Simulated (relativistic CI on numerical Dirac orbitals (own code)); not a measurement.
# Inner-shell lines of Tl⁵⁰⁺

Method of calculation: Dirac-Coulomb-Breit CI, orbitals from a KLI potential per configuration, QED by a radiative potential, valence Slater integrals scaled by 0.85 (own radial code, finite nucleus).

Configurations in the expansion (outside the closed core 1s2 2p6 3s2 3p6 3d10): 2s2.4s2.4p, 2s.4s2.4p2, 2s.4s2.4p.5p, 2s2.4s.4p2, 2s.4s.4p3, 2s.4s.4p2.5p. Levels of other configurations are missing.

The table holds the strongest lines. The upper levels have an inner-shell vacancy. Auger decay, open to those above the ionisation limit, is not computed, and radiative decays to configurations outside the model are missing too. Absolute energies can be off by a few tenths of a per cent, and at this charge the scaling can make term splittings too narrow, so close lines can change order. LS names give the leading component, which can be well under half, for lower levels too. Brackets number the levels in order of energy.

| E (eV) | Upper | Lower | A (s⁻¹) | gA (s⁻¹) |
| --- | --- | --- | --- | --- |
| 15113.1 | 2s.4s.4p3 4P°_5/2 [16] | 2s2.4s.4p2 2D_5/2 [5] | 1.03e+14 | 6.18e+14 |
| 15116.6 | 2s.4s2.4p2 4P_1/2 [11] | 2s2.4s2.4p 2P°_1/2 [1] | 2.52e+14 | 5.03e+14 |
| 15117.8 | 2s.4s2.4p2 2D_5/2 [14] | 2s2.4s2.4p 2P°_3/2 [3] | 1.64e+14 | 9.84e+14 |
| 15119.0 | 2s.4s.4p3 2P°_3/2 [17] | 2s2.4s.4p2 2D_5/2 [5] | 1.90e+14 | 7.60e+14 |
| 15120.9 | 2s.4s.4p3 2P°_3/2 [19] | 2s2.4s.4p2 2P_1/2 [6] | 9.80e+13 | 3.92e+14 |
| 15123.2 | 2s.4s.4p3 4P°_5/2 [16] | 2s2.4s.4p2 4P_3/2 [4] | 1.24e+14 | 7.47e+14 |
| 15273.9 | 2s.4s.4p3 2P°_3/2 [17] | 2s2.4s.4p2 4P_1/2 [2] | 2.20e+14 | 8.80e+14 |
| 15274.4 | 2s.4s2.4p2 2P_1/2 [13] | 2s2.4s2.4p 2P°_1/2 [1] | 2.31e+14 | 4.63e+14 |
| 15275.6 | 2s.4s.4p3 4D°_7/2 [25] | 2s2.4s.4p2 2D_5/2 [5] | 6.93e+13 | 5.54e+14 |
| 15279.0 | 2s.4s2.4p2 2D_3/2 [15] | 2s2.4s2.4p 2P°_1/2 [1] | 2.19e+14 | 8.77e+14 |
| 15280.2 | 2s.4s2.4p2 2P_3/2 [21] | 2s2.4s2.4p 2P°_3/2 [3] | 3.39e+14 | 1.35e+15 |
| 15280.6 | 2s.4s.4p3 4S°_3/2 [24] | 2s2.4s.4p2 4P_3/2 [4] | 2.64e+14 | 1.06e+15 |
| 15281.6 | 2s.4s.4p3 2D°_5/2 [26] | 2s2.4s.4p2 2D_5/2 [5] | 2.57e+14 | 1.54e+15 |
| 15287.0 | 2s.4s.4p3 2P°_1/2 [18] | 2s2.4s.4p2 4P_1/2 [2] | 2.12e+14 | 4.25e+14 |
| 16301.8 | 2s.4s.4p2.5p 4D°_7/2 [67] | 2s2.4s.4p2 2D_5/2 [5] | 6.86e+13 | 5.49e+14 |
| 16311.0 | 2s.4s2.4p.5p 2D_5/2 [49] | 2s2.4s2.4p 2P°_3/2 [3] | 7.17e+13 | 4.30e+14 |
| 16380.0 | 2s.4s.4p2.5p 4D°_5/2 [80] | 2s2.4s.4p2 4P_3/2 [4] | 8.24e+13 | 4.94e+14 |
| 16380.0 | 2s.4s.4p2.5p 4D°_7/2 [87] | 2s2.4s.4p2 2D_5/2 [5] | 7.40e+13 | 5.92e+14 |
| 16382.1 | 2s.4s2.4p.5p 2D_3/2 [44] | 2s2.4s2.4p 2P°_1/2 [1] | 1.02e+14 | 4.10e+14 |
| 16384.4 | 2s.4s2.4p.5p 2D_5/2 [59] | 2s2.4s2.4p 2P°_3/2 [3] | 9.67e+13 | 5.80e+14 |

Cost: the calculation behind this took 0.58 s of wall time on one thread (processor not recorded).
